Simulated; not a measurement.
Reactions of C2H6FInS, SMILES `C[CH2][In]([F])[SH]`.

Calculated with an electronic-structure code (gas phase, PBE0-D4/def2-TZVP geometries, no zero-point term in ΔE). CCSD(T)/CBS adds triple-zeta CCSD(T) − MP2 to the extrapolated MP2 energy (def2 sets, frozen cores). DFT in def2-TZVPP. Elements past krypton have def2 core potentials. For Br, Ga, In, Sb, Sn outer-core shells are correlated without core-valence functions, which leaves a few kJ/mol of doubt a bond. Scalar relativity is left out up to krypton. Each species was taken in one conformer, which may not be the lowest.

| reaction | CCSD(T)/CBS(def2) (kJ/mol) |
| --- | --- |
| `C[CH2][In]([F])[SH]` + `O[SiH]1C=C1F` → `C[CH2][In]([F])[F]` + `O[SiH]1C=C1S` | -31 |
| `C[CH2][In]([F])[SH]` + `C=C(O)Cl` → `[OH][In]([F])[SH]` + `C=C(Cl)CC` | -85 |
| `C[CH2][In]([F])[SH]` + `N[BH][SnH3]` → `[NH2][In]([F])[SH]` + `CC[BH][SnH3]` | 123 |
| `C[CH2][In]([F])[SH]` + `[CH3][Al]([F])[F]` → `[F][In]([F])[SH]` + `C[CH2][Al]([CH3])[F]` | 144 |
| `C[CH2][In]([F])[SH]` + `[NH2][SbH2]` → `CC[NH][SbH2]` + `[F][InH][SH]` | ? |
| `C[CH2][In]([F])[SH]` + `C=[N][AlH][SH]` → `[F][In]([SH])[SH]` + `C=[N][AlH][CH2]C` | ? |
| `C[CH2][In]([F])[SH]` + `[SiH3][SnH2][Cl]` → `C[CH2][In]([F])[Cl]` + `[SiH3][SnH2][SH]` | 5 |
| `C[CH2][In]([F])[SH]` + `CN(C)[Si]Cl` → `C[N](C)[In]([F])[SH]` + `CC[Si]Cl` | ? |
| `C[CH2][In]([F])[SH]` + `C[N](C)[Ga]([Br])[Br]` → `C[CH2][In]([SH])[N](C)C` + `[F][Ga]([Br])[Br]` | 42 |
| `C[CH2][In]([F])[SH]` + `C=C([SiH3])OC` → `C[O][In]([F])[SH]` + `C=C([SiH3])CC` | -48 |

Question: Fill in the missing values. (Best estimate.)

Answer: Computed: `C[CH2][In]([F])[SH]` + `[NH2][SbH2]` → `CC[NH][SbH2]` + `[F][InH][SH]`: +47.5 kJ/mol; `C[CH2][In]([F])[SH]` + `C=[N][AlH][SH]` → `[F][In]([SH])[SH]` + `C=[N][AlH][CH2]C`: +28.4 kJ/mol; `C[CH2][In]([F])[SH]` + `CN(C)[Si]Cl` → `C[N](C)[In]([F])[SH]` + `CC[Si]Cl`: +117.3 kJ/mol.

Largest T1 diagnostic: 0.016, for `[F][In]([F])[SH]`.

Wall-clock times of runs on species here (4 to 19 atoms): PBE0-D4/def2-TZVPP single point (31 runs), 1.1 to 13 s each on 2 to 4 threads, plus one NVIDIA H100 GPU for 3 of the runs; PBE0-D4/def2-TZVP vibrational analysis (23 runs), 32 s to 6.2 min each on 2 to 4 threads, plus one NVIDIA H100 GPU for one of the runs. They ran on various AMD EPYC, Arm Neoverse and Intel Xeon processors (where recorded). Some hosts and some GPUs were shared, and the program was a development build.
